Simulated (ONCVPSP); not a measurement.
**PBE ONCV dataset for Lu, scalar-relativistic all-electron reference.**

```json
{
 "Element": "lutetium",
 "Generator": "ONCVPSP 4.0.1",
 "Type": "optimised norm-conserving Vanderbilt (ONCV)",
 "Functional": "PBE",
 "Relativity": "scalar-relativistic",
 "Frozen core": "[Kr] 4d10",
 "Valence charge": "25",
 "Reference configuration": "4f14 5s2 5p6 5d1 6s2",
 "Partial waves": "5s+6s: rc 1.75 bohr, ncon 5, nbas 10, qcut 8 1/bohr, 2 projectors; 5p: rc 2.05 bohr, ncon 4, nbas 8, qcut 6.4 1/bohr, 2 projectors, debl 2.3 Ha; 5d: rc 3.00 bohr, ncon 4, nbas 8, qcut 4.2 1/bohr, 1 projector; 4f: rc 0.75 bohr, ncon 4, nbas 8, qcut 26.3 1/bohr, 2 projectors, debl 1.3 Ha",
 "Local potential": "polynomial inside 0.60 bohr (lpopt 5, dvloc0 0 Ha)",
 "Core correction": "Teter function, fcfact 5, rcfact 1.2"
}
```

Q: Estimate the cutoffs (Ha) at which the residual kinetic energy of the hardest occupied pseudo-wave falls to 1 and 0.1 mHa per electron.

A: 260 Ha and 289 Ha.

Q: What does a ghost test show?

A: Ghosts flagged at negative energy: s at -1083.7 eV, p at -316.6 eV, d at -69.6 eV; GHOST(+) flagged for s at 226.4 eV. A true bound ghost makes a file unfit for plane-wave use.

Q: Which valence shell sets the plane-wave cutoff?

A: 4f: 260 Ha for 1 mHa per electron, against 23 Ha for 5s.

Its largest configuration-test error is -129 meV (4f14 5s1 5p6 5d1 6s2). 1 of 4 tests not solved or not reliable.

Timing: the ONCVPSP run behind this took 6.1 s (wall time) on one thread (processor not recorded).
